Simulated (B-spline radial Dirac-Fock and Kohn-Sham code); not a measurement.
**Bk⁷⁶⁺: scattering cross sections and density moments**

System: the Bk⁷⁶⁺ ion, configuration [Ar] 3d3.

Level of theory: configuration-average Dirac-Fock orbitals; a radial atomic solver.

| Item | Value |
| --- | --- |
| Sum of ⟨r⟩ | 1.834 bohr |
| Sum of ⟨r²⟩ | 0.2360 bohr² |
| Sum of ⟨1/r⟩ | 630.22 per bohr |
| Langevin diamagnetic susceptibility | -0.187 × 10⁻⁶ cm³/mol |
| Lamb shielding (α²/3)Σ⟨1/r⟩ | 11190 ppm |

Coherent scattering is the Thomson cross section weighted by f₀², without anomalous dispersion; incoherent scattering is Klein-Nishina weighted by S. The Lamb formula is the non-relativistic shielding expression. Electron correlation is left out. A dash stands where the photon energy is too low for the impulse approximation behind that column.

| hν (keV) | coherent (b) | incoherent (b) | incoherent per electron (b) |
| --- | --- | --- | --- |
| 1 | 293.2 | – | – |
| 2 | 292.7 | – | – |
| 5 | 289.5 | – | – |
| 10 | 278.3 | – | – |
| 17.4793 | 251.2 | – | – |
| 100 | 52.57 | 5.676 | 0.270 |
| 200 | 18.43 | 6.343 | 0.302 |
| 1000 | 1.071 | 4.234 | 0.202 |

Incoherent scattering overtakes coherent scattering between 200 and 1000 keV.

Values without a named source are computed, but for edge energies of neutral atoms, which are taken from tables.
